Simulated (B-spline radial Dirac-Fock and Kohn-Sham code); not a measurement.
Binding energies of Rh⁵⁺

System: rhodium as Rh⁵⁺ in the configuration [Kr] 4d4, inside a Watson sphere of charge -5 and radius 1.6 Å (a model of the Madelung potential; inside it an electron's potential energy is raised by 45.0 eV); nuclear rms radius 4.4945 fm (A = 103).

The run's input, task.json:

```json
{"items": [{
  "Z": 45,
  "q": 5,
  "cfg": [[1, 0, 2], [2, 0, 2], [2, 1, 6], [3, 0, 2], [3, 1, 6], [3, 2, 10], [4, 0, 2], [4, 1, 6], [4, 2, 4]],
  "A": 103,
  "rrms": 4.4945,
  "watson": [-5, 1.6],
  "do": ["binding"]
}]}
```

Run with: `python xray_run.py task.json out`

Method: relaxed Dirac-Fock hole states (ΔSCF) with Breit and QED corrections and a finite nucleus. Computed with a radial finite-basis atomic code. Correlation energy is missing from these numbers. Energies are counted from the vacuum level.

All terms are in eV, carry their sign (relaxation lowers the binding energy) and add up to the binding energy; ⟨r⟩ is the mean radius of the orbital in the initial state.

```
  subshell  −ε (Koopmans)  relaxation   Breit  self-energy  vacuum polarisation  binding energy  ⟨r⟩ (bohr)
    K (1s)        23388.7      -57.37  -45.35       -25.91                 3.16         23263.2       0.033
   L1 (2s)         3497.8      -28.34   -3.97        -3.05                 0.35          3462.8       0.141
L2 (2p1/2)         3230.1      -31.43   -6.75         0.26                -0.01          3192.1       0.120
L3 (2p3/2)         3084.7      -30.54   -4.47        -0.02                -0.02          3049.6       0.125
   M1 (3s)          684.3       -9.45   -0.52        -0.58                 0.06           673.8       0.388
M2 (3p1/2)          578.2       -9.76   -0.95         0.05                 0.00           567.5       0.381
M3 (3p3/2)          552.3       -9.42   -0.54         0.00                -0.01           542.3       0.391
M4 (3d3/2)          365.8      -10.61   -0.23         0.06                 0.00               ?       0.367
M5 (3d5/2)          360.7      -10.47   -0.06         0.04                 0.00           350.2       0.370
   N1 (4s)          126.6       -1.74   -0.08        -0.11                 0.01           124.7       0.964
N2 (4p1/2)          90.29       -1.57   -0.14         0.01                 0.00           88.60       1.026
N3 (4p3/2)          85.88       -1.47   -0.07         0.00                 0.00           84.35       1.050
 N4,5 (4d)          33.89       -0.93    0.01         0.01                 0.00           32.97       1.262
```

Question: Which binding energy belongs in the row of M4 (3d3/2)?

Answer: 355.0 eV, the sum of the terms in that row (to rounding).

For the deepest level, K (1s), the Breit terms make up -0.195 % of the binding energy, QED -0.098 % and orbital relaxation -0.247 %.
